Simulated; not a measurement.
Start from `NBNC=O` and change one atom or group to get `CNBN`.

PBE0-D4/def2-TZVP geometries, multiplicity 1. Each molecule was computed in one conformer, which needn't be the lowest.

```csv
property,`NBNC=O`
size of the dipole moment (PBE/def2-TZVPP) / D,4.93
LUMO energy (PBE0/def2-TZVPP) / eV,-0.16
"ideal-gas entropy at 298 K and 1 bar (rigid rotor, harmonic PBE0-D4/def2-TZVP) / J/(mol·K)",312
LUMO energy (PBE/def2-TZVPP) / eV,-1.22
LUMO energy (B3LYP/def2-TZVPP) / eV,-0.41
LUMO energy (ωB97M-V/def2-TZVPP) / eV,1.90
```

(1) Give the same properties after the change, and the shifts. (An estimate is asked.)

Results:

(1) The program gave:
```
                                                                                  property  `CNBN`  shift
                                            size of the dipole moment (PBE/def2-TZVPP) / D    1.46  -3.47
                                                        LUMO energy (PBE0/def2-TZVPP) / eV    1.13   1.29
ideal-gas entropy at 298 K and 1 bar (rigid rotor, harmonic PBE0-D4/def2-TZVP) / J/(mol·K)     303     -9
                                                         LUMO energy (PBE/def2-TZVPP) / eV    0.33   1.55
                                                       LUMO energy (B3LYP/def2-TZVPP) / eV    0.77   1.18
                                                     LUMO energy (ωB97M-V/def2-TZVPP) / eV    2.39   0.49
```

With PBE0 the HOMO rises by 1.05 eV and the LUMO rises by 1.29 eV, so the gap widens by about 0.24 eV. PBE moves the HOMO by 0.73 eV and ωB97M-V by 1.18 eV. The zero-point energy changes by 45.9 kJ/mol with +3 modes. Dipoles are sizes alone; their direction can turn.

B3LYP here is the variant with VWN-RPA as its local correlation; programs differ in this.

Positive LUMOs are unbound, so they and the gaps depend on the basis.

Wall times of runs on species here (10 to 11 atoms): PBE0-D4/def2-TZVPP single point (2 runs), 3.3 to 5.5 s each; B97M-V/def2-TZVPP single point (2 runs), 13 to 20 s each; wB97M-V/def2-TZVPP single point (2 runs), 14 to 24 s each; PBE0-D4/def2-TZVP relaxation (2 runs), 24 to 46 s each; PBE0-D4/def2-TZVP vibrational analysis (2 runs), 2.6 to 4.6 min each. They ran on 2 threads of Arm Neoverse N1 or Arm Neoverse V1. The hosts were shared, and the program was a development build.
